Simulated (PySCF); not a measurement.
**Telling isomers of C₅H₆N₂O apart by NMR**

Calculated, not measured (PySCF 2.14): shielding tensors at PBE0/pcSseg-1 (GIAO), GFN2-xTB structure. Gas phase, a single conformation, relativity neglected, fast rotation and ring inversion assumed for equivalent nuclei.

δ = σ(ref) − σ, references computed at the same level: 1H, 13C against TMS. Where no couplings were computed, multiplicities follow the n + 1 count of equivalent neighbours, and m marks all less simple cases (inequivalent or close neighbours, rings, F or P nearby). Shifts are as computed. Against solution values, carbons near 30 ppm lie about +3 ppm off and those near 130 ppm about +5 ppm. Of 1211 compounds with measured shifts, 218 miss one by over three times the rms of a fit or turn the order of signals round; such compounds aren't used in these exercises.

(1) Tabulate the signals of `COc1ccnnc1`, `c1nnc(C2CC2)o1` and their relative energies.

(2) What is the quickest way to tell COc1ccnnc1 from c1nnc(C2CC2)o1?

## Answers

(1) 
| SMILES | carbon types | δC | δH | E rel. (kcal/mol) |
| --- | --- | --- | --- | --- |
| COc1ccnnc1 | 1×C 3×CH 1×CH3 | 163.9, 154.6, 148.6, 108.6, 55.2 | 9.33 (s, 1H), 9.29 (d, 1H), 6.57 (d, 1H), 3.96 (s, 3H) | 0.5 |
| c1nnc(C2CC2)o1 | 1×C 2×CH 2×CH2 | 174.9, 157.2, 11.2, 10.8 | 8.08 (s, 1H), 2.56 (m, 1H), 1.15 (m, 2H), 1.04 (m, 2H) | 0.0 |

Energies are electronic energies at PBE0/pcSseg-1 on these geometries, without zero-point or thermal terms, each for the one conformer computed, which needn't be the lowest.

(2) Count the carbon signals: 5 against 4. The first has a methyl carbon bonded to O (CH3) at 55.2 ppm, the second a three-membered-ring carbon (CH2) at 11.2 ppm. Their most deshielded carbons lie at 163.9 and 174.9 ppm. In the proton spectra the most deshielded non-exchanging signals are 9.33 (s, 1H) and 8.08 (s, 1H).

Timing: of two timed runs behind this (PBE0/pcSseg-1 NMR shielding; inputs of 14 atoms), the shorter needed 14 s of wall time and the longer 17 s, on one thread (processor not recorded).
